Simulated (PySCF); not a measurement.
A PySCF script (with the pyscf-properties extension) for the NMR shieldings of `[Br][Ge][Br]`, Br2Ge, on a PBE0-D3(BJ)/def2-SVP geometry:

```python
import basis_set_exchange as bse
import numpy as np
from pyscf import gto, dft
from pyscf.prop import nmr

atoms = """
Ge    0.005492   -0.006883   -1.003702
Br    1.791644   -0.017587    0.511327
Br   -1.797126    0.024470    0.492385
"""
names = {"Ge": "pcSseg-2", "Br": "pcSseg-1"}
basis = {el: gto.basis.parse(bse.get_basis(n, elements=[el], fmt="nwchem")) for el, n in names.items()}
mol = gto.M(atom=atoms, basis=basis, charge=0, verbose=0)
mf = dft.RKS(mol, xc="PBE")
mf.grids.level = 2
mf.grids.alignment = dft.numint.BLKSIZE   # the property module wants whole blocks of grid points
mf.conv_tol = 1e-9
mf.kernel()

calc = nmr.RKS(mf)   # GIAO
sigma = calc.kernel()   # uncoupled for a functional without exact exchange
for i, s in enumerate(sigma):   # ppm
    w = np.linalg.eigvalsh((s + s.T) / 2)
    print("%2d %-2s iso %8.1f  s11 %8.1f  s22 %8.1f  s33 %8.1f" % (i, mol.atom_pure_symbol(i), w.mean(), *w))
```

Task: What does it print?

Result: 
```
 0 Ge iso    507.4  s11   -204.4  s22    811.3  s33    915.3
 1 Br iso   1219.2  s11   -284.7  s22   1891.2  s33   2051.2
 2 Br iso   1218.8  s11   -285.7  s22   1891.5  s33   2050.7
```

These numbers come from an equivalent density-fitted implementation of the same equations, which agrees with the script to about 0.01 ppm for H and up to a few tenths of a ppm for heavy atoms, so last digits may differ.

Task: Turn these shieldings into chemical shifts. References, each an isolated molecule treated in the same way: HBr for $^{79}$Br (σref 2551.78).

Result: Averaging equivalent atoms: Br 1/2: 1333 ppm. No reference was computed at this level for Ge. 

Relativistic effects, spin–orbit coupling among them, are left out; they matter for Br, Ge and for the light atoms bonded to it.

Size and cost of the density-fitted run: 145 basis functions, 14 s wall time on 1 thread of an Arm Neoverse V1, shared host.
